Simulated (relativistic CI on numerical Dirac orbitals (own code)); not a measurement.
# Fm⁵⁸⁺: q coefficients and field-shift factors

These numbers are calculated, not measured: Dirac-Coulomb-Breit CI, orbitals from a KLI potential per configuration, derivatives by finite differences, unscaled Slater integrals, QED left out (own radial code, finite nucleus).

Configurations in the expansion (outside the closed core [Ar] 3d10): 4s²4p⁶4d⁶, 4s²4p⁶4d⁵4f, 4s²4p⁴4d⁸, 4s4p⁶4d⁷, 4p⁶4d⁸, 4s²4p⁶4d⁵5s, 4s²4p⁶4d⁴5s², 4s4p⁶4d⁶5s. Levels of other configurations are missing.

With x = (α/α₀)² − 1 an excitation energy changes as ω = ω₀ + qx; K = 2q/ω₀ is the relative enhancement. Terms are leading LS components, so labels can repeat. The field-shift factor is F = δν/δ⟨r²⟩ for the transition from the lowest level.

Lowest level 4s²4p⁶4d⁶ ³F4.

```
        Level  ω₀ (cm⁻¹)   q (cm⁻¹)  F (GHz/fm²)
4s²4p⁶4d⁶ ³P2      36672       4852        -3.52
4s²4p⁶4d⁶ ³P0     131758      16890         3.43
4s²4p⁶4d⁶ ⁵D3     665009     734800         89.1
4s²4p⁶4d⁶ ⁵D4     669664     727800         90.2
4s²4p⁶4d⁶ ⁵D1     687284     736500         89.1
4s²4p⁶4d⁶ ³G5     713824     725300         91.1
4s²4p⁶4d⁶ ³H6     717792     722700         92.8
4s²4p⁶4d⁶ ³F2     742920     731800         85.8
4s²4p⁶4d⁶ ³D3     753398     731500         90.1
4s²4p⁶4d⁶ ³P0     791208     729400           89
4s²4p⁶4d⁶ ³P1     821060     738500         90.5
4s²4p⁶4d⁶ ¹G4     824942     734200         93.4
4s²4p⁶4d⁶ ¹D2     828977     742200         91.7
4s²4p⁶4d⁶ ³F3     830030     731900         91.6
4s²4p⁶4d⁶ ⁵D2    1355257  1.467e+06          176
4s²4p⁶4d⁶ ⁵D0    1366282  1.463e+06          180
4s²4p⁶4d⁶ ³H4    1388141  1.459e+06          179
4s²4p⁶4d⁶ ⁵D3    1399179  1.459e+06          178
4s²4p⁶4d⁶ ³H5    1413855  1.458e+06          182
4s²4p⁶4d⁶ ¹I6    1434209  1.454e+06          184
4s²4p⁶4d⁶ ³F3    1444515  1.464e+06          180
4s²4p⁶4d⁶ ³D1    1445843  1.459e+06          177
4s²4p⁶4d⁶ ¹G4    1464337  1.456e+06          181
```

At this charge energies of transitions that change n are usually good to better than 1 %, and those within a shell (Δn = 0) to a few per cent.

(1) Which transition from the lowest level has the largest |K|?

## Answers

(1) 4s²4p⁶4d⁶ ⁵D3 at 665009 cm⁻¹, K = 2.21.
